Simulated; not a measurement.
Nudged elastic band run: BrClH₄OSi

input.yaml

```yaml
crystal:
  periodic: [false, false, false]
  atoms:
    - { symbol: Si, position_ang: [0.041246, -0.370457, -1.139998] }
    - { symbol: Br, position_ang: [2.110645, -0.172458, -0.341539] }
    - { symbol: H, position_ang: [0.196189, -0.655889, -2.588724] }
    - { symbol: H, position_ang: [-0.698162, -1.433608, -0.430448] }
    - { symbol: Cl, position_ang: [-0.95133, 1.441737, -1.014395] }
    - { symbol: H, position_ang: [0.501999, 0.190793, 2.012671] }
    - { symbol: O, position_ang: [-0.442361, 0.059453, 1.867825] }
    - { symbol: H, position_ang: [-0.758327, 0.940329, 1.63451] }
basis:
  gaussian: { orbitals: def2-SVP }
hamiltonian:
  xc: pbe0
neb:
  order_check: false
  images: 5
  f_tol: 0.03
  max_iterations: 60
  final_atoms:
    - { symbol: Si, position_ang: [-0.58969089, -0.07499354, -0.98626942] }
    - { symbol: Br, position_ang: [1.95566341, -1.02323396, 2.63469121] }
    - { symbol: H, position_ang: [-0.23022279, 0.55466843, -2.28329798] }
    - { symbol: H, position_ang: [-0.29443437, -1.52356949, -0.93248256] }
    - { symbol: Cl, position_ang: [-2.60688358, 0.23521679, -0.69695201] }
    - { symbol: H, position_ang: [1.22232914, -0.31848954, 1.61487822] }
    - { symbol: O, position_ang: [0.28992298, 0.59798655, 0.26085829] }
    - { symbol: H, position_ang: [0.2532151, 1.55231475, 0.38847625] }
  initial_path:
    images:
      - { positions_ang: [[0.041246, -0.370457, -1.139998], [2.110645, -0.172458, -0.341539], [0.196189, -0.655889, -2.588724], [-0.698162, -1.433608, -0.430448], [-0.95133, 1.441737, -1.014395], [0.501999, 0.190793, 2.012671], [-0.442361, 0.059453, 1.867825], [-0.758327, 0.940329, 1.63451]] }
      - { positions_ang: [[-0.06199082, -0.32772675, -1.02223203], [2.09532309, -0.48437606, -0.1374329], [0.3370767, -0.22353549, -2.23080999], [-0.67023779, -1.50193985, -0.50814767], [-1.32754466, 1.16358537, -1.0750097], [0.62084504, 0.11023371, 1.8244055], [-0.39067717, 0.17952312, 1.63515037], [-0.60289538, 1.08413594, 1.51397843]] }
      - { positions_ang: [[-0.16522765, -0.28499649, -0.90446605], [2.08000117, -0.79629412, 0.06667319], [0.47796439, 0.20881801, -1.87289599], [-0.64231357, -1.57027169, -0.58584734], [-1.70375932, 0.88543375, -1.13562441], [0.73969107, 0.02967441, 1.63614], [-0.33899334, 0.29959324, 1.40247573], [-0.44746376, 1.22794289, 1.39344686]] }
      - { positions_ang: [[-0.26846447, -0.24226624, -0.78670008], [2.06467926, -1.10821217, 0.27077929], [0.61885209, 0.64117152, -1.51498198], [-0.61438936, -1.63860354, -0.66354701], [-2.07997398, 0.60728212, -1.19623911], [0.85853711, -0.05088488, 1.44787449], [-0.28730951, 0.41966336, 1.1698011], [-0.29203214, 1.37174983, 1.27291529]] }
      - { positions_ang: [[-0.37553994, -0.18650867, -0.85322319], [2.02834064, -1.0798861, 1.05874993], [0.33582713, 0.61233715, -1.77108731], [-0.50773769, -1.60025886, -0.75319219], [-2.25561051, 0.48326034, -1.02981008], [0.97980112, -0.14008644, 1.5035424], [-0.09489868, 0.47910443, 0.86682016], [-0.11028306, 1.43193814, 0.97810228]] }
      - { positions_ang: [[-0.48261542, -0.1307511, -0.91974631], [1.99200203, -1.05156003, 1.84672057], [0.05280217, 0.58350279, -2.02719265], [-0.40108603, -1.56191417, -0.84283737], [-2.43124705, 0.35923857, -0.86338104], [1.10106513, -0.22928799, 1.55921031], [0.09751215, 0.53854549, 0.56383923], [0.07146602, 1.49212645, 0.68328926]] }
      - { positions_ang: [[-0.58969089, -0.07499354, -0.98626942], [1.95566341, -1.02323396, 2.63469121], [-0.23022279, 0.55466843, -2.28329798], [-0.29443437, -1.52356949, -0.93248256], [-2.60688358, 0.23521679, -0.69695201], [1.22232914, -0.31848954, 1.61487822], [0.28992298, 0.59798655, 0.26085829], [0.2532151, 1.55231475, 0.38847625]] }
```

Launched with:

```bash
$ dft run input.yaml --threads 2 --pin off --max-ram 3072MiB --backend cpu --events-out ev --progress --plain --runs-dir out
```

Output, in part (warnings, iteration lines, the closing report on the highest movable image, with atoms numbered from 0):

```
NEB end point (image 0): max|allowed force component| = 1.361e-2 eV/Å (the criterion of neb.relax_end_points is 1.000e-2)
NEB end point (image 6): max|allowed force component| = 8.493e-3 eV/Å (the criterion of neb.relax_end_points is 1.000e-2)
NEB iter   1: max|band force component| = 6.324e0 eV/Å  barrier→ = 2.2908 eV  barrier← = 2.3742 eV  Δτ_max = 0.2000 Å  (175 SCF iters)
NEB iter   2: max|band force component| = 3.195e0 eV/Å  barrier→ = 0.9748 eV  barrier← = 1.0582 eV  Δτ_max = 0.2000 Å  (142 SCF iters)
NEB iter   3: max|band force component| = 1.132e0 eV/Å  barrier→ = 0.6518 eV  barrier← = 0.7352 eV  Δτ_max = 0.1489 Å  (136 SCF iters)
NEB iter   4: max|band force component| = 6.712e-1 eV/Å  barrier→ = 0.5870 eV  barrier← = 0.6704 eV  Δτ_max = 0.1465 Å  (134 SCF iters)
NEB iter   5: max|band force component| = 5.176e-1 eV/Å  barrier→ = 0.5601 eV  barrier← = 0.6435 eV  Δτ_max = 0.0905 Å  (136 SCF iters)
NEB iter   6: max|band force component| = 4.556e-1 eV/Å  barrier→ = 0.5289 eV  barrier← = 0.6123 eV  CI = image 2  Δτ_max = 0.1984 Å  (134 SCF iters)
NEB iter   7: max|band force component| = 7.179e-1 eV/Å  barrier→ = 0.5063 eV  barrier← = 0.5897 eV  CI = image 2  Δτ_max = 0.1016 Å  (134 SCF iters)
NEB iter   8: max|band force component| = 8.077e-1 eV/Å  barrier→ = 0.5128 eV  barrier← = 0.5962 eV  CI = image 2  Δτ_max = 0.0500 Å  (137 SCF iters)
NEB iter   9: max|band force component| = 5.475e-1 eV/Å  barrier→ = 0.5019 eV  barrier← = 0.5853 eV  CI = image 2  Δτ_max = 0.1006 Å  (135 SCF iters)
NEB iter  10: max|band force component| = 2.684e-1 eV/Å  barrier→ = 0.4927 eV  barrier← = 0.5761 eV  CI = image 2  Δτ_max = 0.0824 Å  (139 SCF iters)
NEB iter  11: max|band force component| = 2.931e-1 eV/Å  barrier→ = 0.4917 eV  barrier← = 0.5751 eV  CI = image 2  Δτ_max = 0.0414 Å  (127 SCF iters)
NEB iter  12: max|band force component| = 2.524e-1 eV/Å  barrier→ = 0.4912 eV  barrier← = 0.5746 eV  CI = image 2  Δτ_max = 0.0413 Å  (134 SCF iters)
NEB iter  13: max|band force component| = 2.121e-1 eV/Å  barrier→ = 0.4939 eV  barrier← = 0.5773 eV  CI = image 2  Δτ_max = 0.0417 Å  (117 SCF iters)
NEB iter  14: max|band force component| = 9.325e-2 eV/Å  barrier→ = 0.4912 eV  barrier← = 0.5746 eV  CI = image 2  Δτ_max = 0.0837 Å  (117 SCF iters)
NEB iter  15: max|band force component| = 1.040e-1 eV/Å  barrier→ = 0.4863 eV  barrier← = 0.5697 eV  CI = image 2  Δτ_max = 0.0412 Å  (133 SCF iters)
NEB iter  16: max|band force component| = 1.109e-1 eV/Å  barrier→ = 0.4882 eV  barrier← = 0.5716 eV  CI = image 2  Δτ_max = 0.0817 Å  (117 SCF iters)
NEB iter  17: max|band force component| = 2.495e-1 eV/Å  barrier→ = 0.4951 eV  barrier← = 0.5785 eV  CI = image 2  Δτ_max = 0.0416 Å  (126 SCF iters)
NEB iter  18: max|band force component| = 1.555e-1 eV/Å  barrier→ = 0.4962 eV  barrier← = 0.5796 eV  CI = image 2  Δτ_max = 0.0417 Å  (118 SCF iters)
NEB iter  19: max|band force component| = 7.198e-2 eV/Å  barrier→ = 0.4970 eV  barrier← = 0.5804 eV  CI = image 2  Δτ_max = 0.0413 Å  (118 SCF iters)
NEB iter  20: max|band force component| = 6.049e-2 eV/Å  barrier→ = 0.4981 eV  barrier← = 0.5815 eV  CI = image 2  Δτ_max = 0.0299 Å  (117 SCF iters)
NEB iter  21: max|band force component| = 8.896e-2 eV/Å  barrier→ = 0.4971 eV  barrier← = 0.5805 eV  CI = image 2  Δτ_max = 0.0150 Å  (110 SCF iters)
NEB iter  22: max|band force component| = 1.240e-1 eV/Å  barrier→ = 0.4974 eV  barrier← = 0.5808 eV  CI = image 2  Δτ_max = 0.0066 Å  (110 SCF iters)
NEB iter  23: max|band force component| = 6.306e-2 eV/Å  barrier→ = 0.4968 eV  barrier← = 0.5802 eV  CI = image 2  Δτ_max = 0.0149 Å  (106 SCF iters)
NEB iter  24: max|band force component| = 3.465e-2 eV/Å  barrier→ = 0.4963 eV  barrier← = 0.5797 eV  CI = image 2  Δτ_max = 0.0192 Å  (107 SCF iters)
NEB iter  25: max|band force component| = 3.037e-2 eV/Å  barrier→ = 0.4962 eV  barrier← = 0.5796 eV  CI = image 2  Δτ_max = 0.0240 Å  (114 SCF iters)
NEB iter  26: max|band force component| = 6.675e-2 eV/Å  barrier→ = 0.4972 eV  barrier← = 0.5806 eV  CI = image 2  Δτ_max = 0.0121 Å  (110 SCF iters)
NEB iter  27: max|band force component| = 5.688e-2 eV/Å  barrier→ = 0.4972 eV  barrier← = 0.5805 eV  CI = image 2  Δτ_max = 0.0240 Å  (109 SCF iters)
NEB iter  28: max|band force component| = 5.412e-2 eV/Å  barrier→ = 0.4967 eV  barrier← = 0.5801 eV  CI = image 2  Δτ_max = 0.0120 Å  (115 SCF iters)
NEB iter  29: max|band force component| = 1.959e-2 eV/Å  barrier→ = 0.4962 eV  barrier← = 0.5796 eV  CI = image 2  Δτ_max = 0.0000 Å  (237 SCF iters)
Total energy: -92526.48792120 eV, -3400.2857143982 hartree
Atom 0 at    -0.047015    -0.306488    -0.684160 Å, force     0.000401    -0.007028     0.000153 eV/Å
Atom 1 at     2.120028    -0.959948     0.111897 Å, force    -0.000681    -0.001981    -0.001354 eV/Å
Atom 2 at     0.562562     0.188892    -1.941863 Å, force    -0.003776     0.004968     0.000380 eV/Å
Atom 3 at    -0.702709    -1.628768    -0.663637 Å, force     0.000740    -0.000011    -0.000184 eV/Å
Atom 4 at    -1.769863     1.024788    -0.859832 Å, force     0.002826    -0.000325    -0.001454 eV/Å
Atom 5 at     0.709390     0.306465     1.601749 Å, force    -0.009070     0.016724     0.008293 eV/Å
Atom 6 at    -0.163493     0.287910     1.161205 Å, force    -0.000724    -0.019117    -0.015147 eV/Å
Atom 7 at    -0.709000     1.087050     1.274544 Å, force     0.010285     0.006769     0.009312 eV/Å
Dipole moment:    -0.112644     0.335183     0.591476 e Å
```

The forces met the threshold. A vibrational analysis at the climbing image gives one clearly imaginary mode, 87i cm⁻¹: a first-order saddle point. The orbitals stay closed-shell, which can raise the energy where a bond breaks towards radicals; this wasn't checked here.

Final band (atoms are numbered from 1 in the order of the input):

```json
{"image": "0", "path coordinate (Å)": "0.00", "energy (kcal/mol)": "0.0", "Si1–Br2 (Å)": "2.23", "H6–O7 (Å)": "0.96", "Si1–O7 (Å)": "3.08"}
{"image": "1", "path coordinate (Å)": "1.05", "energy (kcal/mol)": "6.5", "Si1–Br2 (Å)": "2.28", "H6–O7 (Å)": "0.97", "Si1–O7 (Å)": "2.34"}
{"image": "2", "path coordinate (Å)": "2.10", "energy (kcal/mol)": "11.4", "Si1–Br2 (Å)": "2.40", "H6–O7 (Å)": "0.98", "Si1–O7 (Å)": "1.94"}
{"image": "3", "path coordinate (Å)": "3.25", "energy (kcal/mol)": "6.0", "Si1–Br2 (Å)": "3.10", "H6–O7 (Å)": "1.56", "Si1–O7 (Å)": "1.71"}
{"image": "4", "path coordinate (Å)": "4.40", "energy (kcal/mol)": "-1.3", "Si1–Br2 (Å)": "4.01", "H6–O7 (Å)": "1.90", "Si1–O7 (Å)": "1.67"}
{"image": "5", "path coordinate (Å)": "5.55", "energy (kcal/mol)": "-1.8", "Si1–Br2 (Å)": "4.42", "H6–O7 (Å)": "1.89", "Si1–O7 (Å)": "1.67"}
{"image": "6", "path coordinate (Å)": "6.69", "energy (kcal/mol)": "-1.9", "Si1–Br2 (Å)": "4.53", "H6–O7 (Å)": "1.88", "Si1–O7 (Å)": "1.67"}
```

Run time: 6.5 min on 2 threads of Arm Neoverse V1 (shared host), peak memory 0.23 GiB.
